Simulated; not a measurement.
Results of a calculation; reference values are marked as such.
K, 19 electrons, occupied as [Ar] 4s1. Level of theory: Dirac Kohn-Sham, BLYP, spin-unpolarised, spherical densities, finite nucleus; Fermi nuclear charge, rms radius 3.4349 fm (a radial shooting solver on a logarithmic mesh with Libxc functionals).

Normalised radial functions P(r) = r R(r) (large component), r in bohr:

r,2s1/2,2p3/2
0.003019,0.1362,0.0019
0.003487,0.1556,0.0026
0.003995,0.1763,0.0034
0.004577,0.1995,0.0044
0.005286,0.2269,0.0058
0.006056,0.2557,0.0076
0.006994,0.2895,0.0100
0.008013,0.3247,0.0130
0.00918,0.3630,0.0168
0.0106,0.4069,0.0221
0.01215,0.4514,0.0286
0.01392,0.4983,0.0369
0.01607,0.5499,0.0482
0.01841,0.5995,0.0618
0.0211,0.6485,0.0791
0.02436,0.6977,0.1023
0.02791,0.7391,0.1299
0.03224,0.7742,0.1664
0.03693,0.7953,0.2091
0.04231,0.8003,0.2612
0.04887,0.7830,0.3281
0.05598,0.7398,0.4038
0.06414,0.6654,0.4927
0.07408,0.5480,0.6017
0.08487,0.3971,0.7185
0.09723,0.2064,0.8473
0.1123,-0.0364,0.9935
0.1286,-0.2982,1.1362
0.1486,-0.5975,1.2847
0.1702,-0.8848,1.4137
0.195,-1.1568,1.5215
0.2252,-1.4035,1.6007
0.258,-1.5746,1.6320
0.2956,-1.6673,1.6133
0.3414,-1.6684,1.5350
0.3911,-1.5777,1.4079
0.4517,-1.3975,1.2262
0.5175,-1.1709,1.0243
0.5929,-0.9191,0.8109
0.6848,-0.6579,0.5930
0.7845,-0.4427,0.4119
0.8988,-0.2734,0.2656
1.038,-0.1476,0.1521
1.189,-0.0736,0.0814
1.363,-0.0325,0.0390
1.574,-0.0117,0.0157
1.803,-0.0038,0.0057
2.082,-0.0010,0.0017
2.385,-0.0002,0.0004
2.733,0.0000,0.0001
3.156,0.0000,0.0000
3.616,0.0000,0.0000
4.143,0.0000,0.0000
4.784,0.0000,0.0000
5.481,0.0000,0.0000
6.28,0.0000,0.0000
7.252,0.0000,0.0000
8.309,0.0000,0.0000
9.596,0.0000,0.0000
10.99,0.0000,0.0000
12.6,0.0000,0.0000
14.55,0.0000,0.0000
16.67,0.0000,0.0000

2s1/2: eigenvalue -353.19 eV, 1 radial node at r = 0.110 bohr, <r> = 0.388 bohr, 90 % of the charge inside 0.605 bohr. 2p3/2: eigenvalue -279.15 eV, 0 radial nodes, <r> = 0.351 bohr, 90 % of the charge inside 0.581 bohr.

Run time: the calculation behind this took 0.08 s of wall time on one thread (processor not recorded).
